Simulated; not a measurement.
The gradient vanishes at this geometry of AsH4.

```xyz
5

As     0.0000     0.0000     0.0000
H      1.5686     0.0000     0.0000
H      0.0000     1.5686     0.0000
H     -1.5686     0.0000     0.0000
H      0.0000    -1.5686     0.0000
```
Charge 0, spin multiplicity 2.

Task: Is this stationary point a minimum or a saddle point for frozen-core CCSD(T)/def2-TZVP, unrestricted as run? Give the evidence from the Hessian.

Result: First-order saddle, 1818i cm⁻¹. Modes (cm⁻¹): 1818i, 264, 1152, 1152, 1436, 1836, 1884, 1884, 2051. The lowest imaginary mode moves mainly H2, H3, H4, H5. Stepping along it and relaxing lowers the energy by 83.4 kJ/mol: the bonds are kept, in a shape that is four-coordinate with largest angles of 146° and 146° (that point against this one: sorted bond angles differing by up to 34°), and the point group is then D2d (first-order saddle, 1300i cm⁻¹). Further pushes lead 83.6 kJ/mol lower still, to a minimum (same bonds, four-coordinate with largest angles of 173° and 97°; C2v). At the final point <S²> of the reference = 0.80.
